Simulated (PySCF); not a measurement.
Magnetic shielding above rings: a mixed set.

NICS is the negative of the GIAO shielding at a point without a nucleus: at the ring centre (0) and 1 Å above and below it (1); zz is the component along the ring normal. Level: GIAO PBE0/pcSseg-1 (PySCF, non-relativistic, gas phase) on the GFN2-xTB geometries, one conformer each. Atom numbers follow the mapped SMILES.

Question: Order these rings by mean NICS(1)zz, lowest (most negative) first (ppm).
A. ring N4–N5–C6–C7–C8 in `[CH3:1][CH:2]([CH3:3])[N:4]1[NH:5][CH2:6][CH2:7][C@H:8]1[CH3:9]`
B. ring C2–N3–N4–C5–C6–C9 in `[CH3:1][c:2]1[n:3][n:4][cH:5][c:6]([C:7]#[N:8])[c:9]1[CH3:10]`
C. ring C4–C5–C6–C7–C8–C9 in `[CH3:1][n:2]1[n:3][c:4]2[cH:5][cH:6][cH:7][cH:8][c:9]2[n:10]1`
D. ring N5–C6–C7–C8–C9 in `[CH3:1][CH:2]([CH3:3])[NH:4][N:5]1[CH2:6][CH2:7][CH2:8][CH2:9]1`
E. ring N3–N4–C5–C6–C7–C8 in `[CH3:1][CH2:2][N:3]1[NH:4][CH2:5][CH2:6][CH2:7][C@H:8]1[CH3:9]`
F. ring C4–C5–C6 in `[CH3:1][C:2]#[C:3][CH:4]1[CH2:5][CH2:6]1`
G. ring C5–C6–N7–N8–N9 in `[CH3:1][c:2]1[cH:3][cH:4][c:5]2[cH:6][n:7][n:8][n:9]2[cH:10]1`

Answer: G (-40.5), C (-27.5), B (-26.0), F (-23.0), D (-7.4), A (-5.7), E (2.2).

```tsv
SMILES	ring	NICS(0)	NICS(1)	NICS(1)zz	HOMA	rms pucker (Å)	ring atoms with four or more neighbours
Cc1ccc2cnnn2c1	5-membered ring with 3 N; formal bonds all aromatic	-15.6	-15.6	-40.5	0.93	0.00	0
Cn1nc2ccccc2n1	6-membered carbocycle; formal bonds all aromatic	-8.8	-11.1	-27.5	0.86	0.00	0
Cc1nncc(C#N)c1C	6-membered ring with 2 N; formal bonds all aromatic	-5.8	-11.3	-26.0	0.95	0.00	0
CC#CC1CC1	3-membered carbocycle; formal bonds all single	-43.8	-8.6	-23.0	–	0.00	3
CC(C)NN1CCCC1	5-membered ring with N; formal bonds all single	-6.9	-4.2	-7.4	–	0.15	4
CC(C)N1NCC[C@H]1C	5-membered ring with 2 N; formal bonds all single	-7.2	-3.9	-5.7	–	0.15	3
CCN1NCCC[C@H]1C	6-membered ring with 2 N; formal bonds all single	-2.9	-2.6	2.2	–	0.24	4
```

NICS(0) gives another order. The isotropic NICS(1) gives another order. HOMA uses Krygowski's 1993 parameters; it is left out where a ring has a four-coordinate atom, a triple bond, no multiple bond or a kind of bond without parameters. NICS(1) and NICS(1)zz are means over the two faces.

Run times: 7 timed runs behind this (PBE0/pcSseg-1 NMR shielding; inputs of 14 to 25 atoms) took 22 s to 2.6 min of wall time each (median 52 s), on one thread of Arm Neoverse N1 or Arm Neoverse V2 (where recorded). Some hosts were shared with other jobs.
